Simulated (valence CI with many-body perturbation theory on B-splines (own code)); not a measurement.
Results of a calculation; reference values are marked as such.
Ladder of approximations for Es⁶⁰⁺

Level of theory: relativistic CI+MBPT: three valence electrons over a frozen Dirac-Fock core [Kr], a basis of 9 s, 9 p, 10 d, 8 f, 5 g, 3 h, 1 i functions for each j, with the one-electron correlation potential Σ1, the two-electron term Σ2, the three-electron term Σ3, Breit, model QED; selected CI, second order for the rest (own B-spline code, finite nucleus).

No measured spectrum was set against this ion. As an estimate, large intervals hold to a few tenths of a per cent, small ones and those within an open d or f shell to about a per cent. The list stops below the first excitations out of the core. Only levels of the ground parity were solved; by the run's estimate the other parity begins above the list, which can be wrong where configurations are misplaced.

Each rung adds one term. CI alone is the Dirac-Coulomb CI over the frozen core; QED comes last and gives the full result, which names the levels. Energies are above (4d3/2^3) J=3/2 on the same rung, in cm⁻¹.

Levels are named by their leading jj configuration (3d3/2^4 stands for four electrons in 3d with j = 3/2), which in mixed levels can hold well under half, so a name can repeat and another be missing. Letters in brackets count levels of one name in rising energy.

```tsv
Level	CI alone	+ Σ1	+ Σ2	+ Σ3	+ Breit	Full
(4d3/2^2 4d5/2) J=5/2 [a]	658129	659837	660980	661053	649555	651154
(4d3/2^2 4d5/2) J=3/2	683301	685004	685345	685866	675056	676649
(4d3/2^2 4d5/2) J=9/2	714017	715746	713689	713698	698929	700526
(4d3/2^2 4d5/2) J=7/2	714884	716613	715352	715119	701453	703057
(4d3/2^2 4d5/2) J=1/2	711270	712974	712802	713329	702071	703666
(4d3/2^2 4d5/2) J=5/2 [b]	828858	830585	828549	828098	816967	818581
(4d3/2 4d5/2^2) J=7/2 [a]	1357880	1361290	1363390	1363460	1340160	1343350
(4d3/2 4d5/2^2) J=9/2	1387530	1390950	1391510	1391620	1366380	1369580
(4d3/2 4d5/2^2) J=3/2 [a]	1401860	1405270	1407800	1407650	1385990	1389190
(4d3/2 4d5/2^2) J=1/2	1417530	1420940	1422720	1423090	1400940	1404140
(4d3/2 4d5/2^2) J=5/2 [a]	1420540	1423940	1424280	1423870	1401600	1404790
(4d3/2 4d5/2^2) J=11/2	1436540	1439980	1438020	1437980	1410940	1414150
(4d3/2 4d5/2^2) J=7/2 [b]	1472860	1476280	1474750	1474390	1450100	1453300
(4d3/2 4d5/2^2) J=5/2 [b]	1473240	1476670	1475980	1475400	1452270	1455470
(4d3/2 4d5/2^2) J=3/2 [b]	1565950	1569370	1570820	1570000	1548750	1551950
```

Problem. How does the ionisation energy move along the ladder, and which term matters most?

Solution. CI alone 3948.3, + Σ1 3951.5, + Σ2 3953.6, + Σ3 3953.5, + Breit 3949.6, + QED 3949.8 eV. The largest step is Breit, -4.0 eV. NIST lists 3947 ± 10 eV (theoretical).

Cost: the run behind this took 59 s (wall time) on one thread of Arm Neoverse V1. The host was shared, so the time is rough.
